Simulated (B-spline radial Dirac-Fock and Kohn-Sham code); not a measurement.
# Magnetic form factor of the 4f shell of No⁵¹⁺

System: the No⁵¹⁺ ion in the configuration [Kr] 4d10 4f5.

Input file task.json (cfg lists n, l and occupation; rrms is the nuclear radius in fm):

```json
{"items": [{
  "Z": 102,
  "q": 51,
  "cfg": [[1, 0, 2], [2, 0, 2], [2, 1, 6], [3, 0, 2], [3, 1, 6], [3, 2, 10], [4, 0, 2], [4, 1, 6], [4, 2, 10], [4, 3, 5]],
  "A": 259,
  "rrms": 5.8989,
  "do": ["scatter"],
  "s": [0.0, 0.09, 0.11, 0.13, 0.16, 0.2, 0.25, 0.31, 0.38, 0.47, 0.59, 0.73, 0.9, 1.11, 1.38, 1.7, 2.11, 2.61, 3.23, 4.0, 4.95, 6.13, 7.58],
  "pz": [0, 0.1, 0.2, 0.3, 0.4, 0.5, 0.6, 0.8, 1.0, 1.2, 1.4, 1.6, 1.8, 2.0, 2.5, 3.0, 4.0, 5.0, 7.0, 10.0, 15.0, 20.0, 30.0, 40.0, 60.0, 100.0],
  "hv_scatter": [1000, 2000, 5000, 8047.8, 30000, 100000, 200000, 1000000]
}]}
```

Command: `python xray_run.py task.json out`

Calculated with an atomic code on a B-spline grid, using Dirac-Fock orbitals of the configuration average with a finite nucleus. ⟨j_K⟩ is the integral of the 4f radial density with the spherical Bessel function j_K(4πsr), s = sin θ/λ.

Hund's rules give S = 5/2, L = 5, J = 5/2 for 4f5, so g = 0.286, and the dipole approximation is F = ⟨j0⟩ + C₂⟨j2⟩ with C₂ = (2 − g)/g = 6.000.

```csv
s (Å⁻¹),⟨j0⟩,⟨j2⟩,⟨j4⟩,⟨j6⟩,F (dipole)
0,1.0000,0.0000,0.0000,0.0000,1.0000
0.09,0.9954,0.0018,0.0000,0.0000,1.0065
0.11,0.9931,0.0028,0.0000,0.0000,1.0096
0.13,0.9904,0.0038,0.0000,0.0000,1.0134
0.16,0.9855,0.0058,0.0000,0.0000,1.0202
0.2,0.9774,0.0090,0.0000,0.0000,1.0314
0.25,0.9649,0.0139,0.0001,0.0000,1.0485
0.31,0.9465,0.0212,0.0002,0.0000,1.0734
0.38,0.9207,0.0312,0.0004,0.0000,1.1079
0.47,0.8811,0.0464,0.0009,0.0000,1.1592
0.59,0.8187,0.0696,0.0021,0.0000,1.2364
0.73,0.7354,0.0994,0.0046,0.0001,1.3317
0.9,0.6250,0.1362,0.0097,0.0004,1.4421
1.11,0.4852,0.1774,0.0194,0.0013,1.5496
1.38,0.3181,0.2155,0.0373,0.0039,1.6112
```

Radial moments of the shell: ⟨r²⟩ = 0.07749, ⟨r⁴⟩ = 0.009468, ⟨r⁶⟩ = 0.001681 in powers of bohr.
